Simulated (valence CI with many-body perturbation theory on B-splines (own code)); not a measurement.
Which ion has this spectrum?

A relativistic CI+MBPT calculation for an atom or ion with 42 electrons gives these levels (eV):

```csv
J,Parity,E,g
4,even,0.00,1.21
2,even,4.84,1.22
0,even,17.29,
3,even,96.87,1.31
4,even,97.19,1.19
1,even,99.94,1.20
5,even,102.39,1.13
6,even,102.77,1.09
2,even,106.60,1.01
3,even,107.72,1.07
0,even,112.27,
1,even,116.21,1.29
4,even,116.63,1.05
3,even,117.16,1.06
```

The energies are calculated, and their last digits are not significant.

**Question.** Which is it?
A. Db63+
B. Sg64+
C. Fm58+
D. Lr61+

**Answer.** D. Lr61+, ground level (4d3/2^4 4d5/2^2) J=4.

Time and hardware: the calculation behind this took 18 min (wall time) on one thread of Intel Xeon at 2.3 GHz. The host was shared with other jobs, which can slow a run.
